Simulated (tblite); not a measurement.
Parent: `[CH3:1][CH2:2][SiH2:3][S:4][SiH3:5]` with C1–C2–Si3–S4 180°, C2–Si3–S4–Si5 180°, C2H10SSi2.

Structures optimised with GFN2-xTB, isolated species. One conformer each, not checked by frequencies here.

```
coordinate of the parent    value
                   C1–C2  1.523 Å
                  C2–Si3  1.892 Å
                  Si3–S4  2.153 Å
                  S4–Si5  2.140 Å
               C1–C2–Si3   112.3°
               C2–Si3–S4   106.2°
              Si3–S4–Si5   103.3°
```

How does the shared frame change in `[CH2:1]=[C:2]([CH3:3])[Si@H:4]([CH2:5][CH3:6])[S:7][SiH3:8]` with C1–C2–Si4–C5 74°, C2–Si4–C5–C6 57°, C2–Si4–S7–Si8 -54°, C5H14SSi2? Atoms pair as C1 = C6, C2 = C5, Si3 = Si4, S4 = S7, Si5 = Si8 (parent first).

```csv
parent,relative,value in the relative,change
C1–C2,C6–C5,1.523 Å,0.000
C2–Si3,C5–Si4,1.898 Å,+0.006
Si3–S4,Si4–S7,2.164 Å,+0.011
S4–Si5,S7–Si8,2.138 Å,-0.002
C1–C2–Si3,C6–C5–Si4,112.5°,+0.2
C2–Si3–S4,C5–Si4–S7,105.8°,-0.4
Si3–S4–Si5,Si4–S7–Si8,102.8°,-0.5
```

Of the parent's bonds, Si3–S4 changes most (+0.011 Å). Bonds of the relative outside the shared frame: C1=C2 1.327, C2–C3 1.499, C2–Si4 1.894 Å. Point group Cs → C1.

How does the shared frame change in `[CH3:1][CH2:2][Si@@H:3]([S:4][SiH3:5])[CH:6]([CH3:7])[CH3:8]` with C1–C2–Si3–S4 -173°, C2–Si3–S4–Si5 -51°, C2–Si3–C6–C7 -179°, C5H16SSi2? Atoms pair as C1 = C1, C2 = C2, Si3 = Si3, S4 = S4, Si5 = Si5 (parent first).

```tsv
parent	relative	value in the relative	change
C1–C2	C1–C2	1.524 Å	+0.001
C2–Si3	C2–Si3	1.903 Å	+0.011
Si3–S4	Si3–S4	2.166 Å	+0.013
S4–Si5	S4–Si5	2.140 Å	0.000
C1–C2–Si3	C1–C2–Si3	113.1°	+0.8
C2–Si3–S4	C2–Si3–S4	109.6°	+3.4
Si3–S4–Si5	Si3–S4–Si5	104.2°	+0.9
```

Of the parent's bonds, Si3–S4 changes most (+0.013 Å). Bonds of the relative outside the shared frame: Si3–C6 1.910, C6–C7 1.527, C6–C8 1.528 Å. Point group Cs → C1.

How does the shared frame change in `[CH3:1][CH2:2][Si@@H:3]([OH:4])[S:5][SiH3:6]` with C1–C2–Si3–O4 58°, C2–Si3–O4–H 147°, C2–Si3–S5–Si6 51°, C2H10OSSi2? Atoms pair as C1 = C1, C2 = C2, Si3 = Si3, S4 = S5, Si5 = Si6 (parent first).

| parent | relative | value in the relative | change |
| --- | --- | --- | --- |
| C1–C2 | C1–C2 | 1.524 Å | +0.001 |
| C2–Si3 | C2–Si3 | 1.893 Å | +0.001 |
| Si3–S4 | Si3–S5 | 2.164 Å | +0.011 |
| S4–Si5 | S5–Si6 | 2.136 Å | -0.004 |
| C1–C2–Si3 | C1–C2–Si3 | 112.1° | -0.2 |
| C2–Si3–S4 | C2–Si3–S5 | 112.4° | +6.2 |
| Si3–S4–Si5 | Si3–S5–Si6 | 104.3° | +1.0 |

Of the parent's bonds, Si3–S4 changes most (+0.011 Å). Bonds of the relative outside the shared frame: Si3–O4 1.618 Å. Point group Cs → C1.

How does the shared frame change in `[CH3:1][CH2:2][Si@@H:3]([F:4])[S:5][SiH3:6]` with C1–C2–Si3–F4 64°, C2–Si3–S5–Si6 -164°, C2H9FSSi2? Atoms pair as C1 = C1, C2 = C2, Si3 = Si3, S4 = S5, Si5 = Si6 (parent first).

| parent | relative | value in the relative | change |
| --- | --- | --- | --- |
| C1–C2 | C1–C2 | 1.525 Å | +0.002 |
| C2–Si3 | C2–Si3 | 1.887 Å | -0.005 |
| Si3–S4 | Si3–S5 | 2.139 Å | -0.014 |
| S4–Si5 | S5–Si6 | 2.150 Å | +0.010 |
| C1–C2–Si3 | C1–C2–Si3 | 112.5° | +0.2 |
| C2–Si3–S4 | C2–Si3–S5 | 108.6° | +2.4 |
| Si3–S4–Si5 | Si3–S5–Si6 | 102.9° | -0.4 |

Of the parent's bonds, Si3–S4 changes most (-0.014 Å). Bonds of the relative outside the shared frame: Si3–F4 1.618 Å. Point group Cs → C1.

The numbers are calculated, not measured.

Cost: 5 timed runs behind this (GFN2-xTB geometry optimisation; inputs of 15 to 24 atoms) took 1.2 to 6.4 s of wall time each (median 1.7 s), on one thread of Arm Neoverse V2 or Intel Xeon at 2.5 GHz. The hosts were shared with other jobs.
